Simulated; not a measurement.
Cost and result up the ladder for fac-CrBr3(py)3 (C15H15Br3CrN3) (37 atoms). Charge 0, multiplicity 4. Geometry: PBE-D4/def2-SVP.

Cartesian coordinates in Å:
```
Cr 0.7056 1.4762 -0.8223
Br 0.1390 3.7852 -0.2806
N 1.0475 -0.6114 -1.1700
C 0.4051 -1.5674 -0.4647
C 0.6004 -2.9339 -0.6919
C 1.4997 -3.3269 -1.6938
C 2.1687 -2.3341 -2.4228
C 1.9191 -0.9865 -2.1346
H -0.2913 -1.2158 0.3111
H 0.0503 -3.6705 -0.0892
H 1.6761 -4.3933 -1.9025
H 2.8843 -2.5901 -3.2170
H 2.4128 -0.1636 -2.6723
Br 3.1214 1.8481 -0.8582
N -1.4153 0.9668 -0.8306
C -2.3049 1.5347 0.0102
C -3.6715 1.2295 -0.0114
C -4.1468 0.3075 -0.9524
C -3.2292 -0.2642 -1.8447
C -1.8804 0.0945 -1.7552
H -1.9017 2.3054 0.6820
H -4.3475 1.7292 0.6971
H -5.2162 0.0515 -1.0018
H -3.5480 -0.9747 -2.6208
H -1.1387 -0.2870 -2.4710
Br 0.4934 1.8006 -3.2374
N 0.9652 1.0340 1.3038
C 1.9125 0.1412 1.6756
C 2.1832 -0.1622 3.0136
C 1.4604 0.4928 4.0206
C 0.5005 1.4383 3.6396
C 0.2904 1.6824 2.2764
H 2.4994 -0.3061 0.8619
H 2.9684 -0.8937 3.2523
H 1.6568 0.2836 5.0833
H -0.0772 2.0044 4.3842
H -0.3916 2.4751 1.9337
```

The program on 2 threads of AMD EPYC 7R13 on a shared host and a share (18 GiB) of an NVIDIA H100 80GB HBM3. Times are rough, and most runs start from the orbitals of an earlier one. PBE0-D4/def2-TZVP serves as the yardstick here, not as an exact answer. Differences are given only for rows in sets of like size (and for xTB, whose basis is part of the method), since another set adds its own error. Binding counts from free atoms at the same level (Cr septet, Br doublet, N quartet, C triplet, H doublet; other spins of the atoms weren't run), without zero-point energy or a counterpoise term.

The 6-31G sets use Cartesian d functions. B3LYP takes the VWN-RPA correlation. Single mean-field runs in def2-SVP, def2-TZVP are fitted with def2-universal-jkfit.

Run but left out: HF/STO-3G, HF/6-31G, MP2/def2-SVP (⟨S²⟩ 5.21 to 6.69, where a pure state has 3.75).

```json
{"level": "PBE0-D4/def2-SVP", "functions": "454", "binding energy per atom (eV)": "4.84", "difference from PBE0-D4/def2-TZVP (eV)": "–"}
{"level": "PBE0-D4/def2-TZVP (with forces)", "functions": "837", "binding energy per atom (eV)": "4.77", "difference from PBE0-D4/def2-TZVP (eV)": "0.00"}
{"level": "PBE-D4/def2-TZVP", "functions": "837", "binding energy per atom (eV)": "4.90", "difference from PBE0-D4/def2-TZVP (eV)": "0.13"}
{"level": "B3LYP-D4/def2-TZVP", "functions": "837", "binding energy per atom (eV)": "4.71", "difference from PBE0-D4/def2-TZVP (eV)": "-0.05"}
{"level": "r2SCAN-D4/def2-TZVP (with forces)", "functions": "837", "binding energy per atom (eV)": "4.73", "difference from PBE0-D4/def2-TZVP (eV)": "-0.03"}
{"level": "BHLYP-D4/def2-TZVP", "functions": "837", "binding energy per atom (eV)": "4.53", "difference from PBE0-D4/def2-TZVP (eV)": "-0.23"}
{"level": "r2SCANh-D4/def2-TZVP", "functions": "837", "binding energy per atom (eV)": "4.69", "difference from PBE0-D4/def2-TZVP (eV)": "-0.08"}
{"level": "PBE-D4/def2-SVP", "functions": "454", "binding energy per atom (eV)": "4.98", "difference from PBE0-D4/def2-TZVP (eV)": "–"}
{"level": "B3LYP-D4/6-31G", "functions": "308", "binding energy per atom (eV)": "4.66", "difference from PBE0-D4/def2-TZVP (eV)": "–"}
```

**Question.** Estimate how long each takes.

**Answer.** PBE-D4/def2-SVP 12 s; PBE0-D4/def2-SVP 12 s; B3LYP-D4/def2-TZVP 19 s; PBE-D4/def2-TZVP 20 s; B3LYP-D4/6-31G 20 s; r2SCANh-D4/def2-TZVP 20 s; BHLYP-D4/def2-TZVP 23 s; r2SCAN-D4/def2-TZVP (with forces) 33 s; PBE0-D4/def2-TZVP (with forces) 33 s. On shared hardware such times vary by a factor of up to 3.
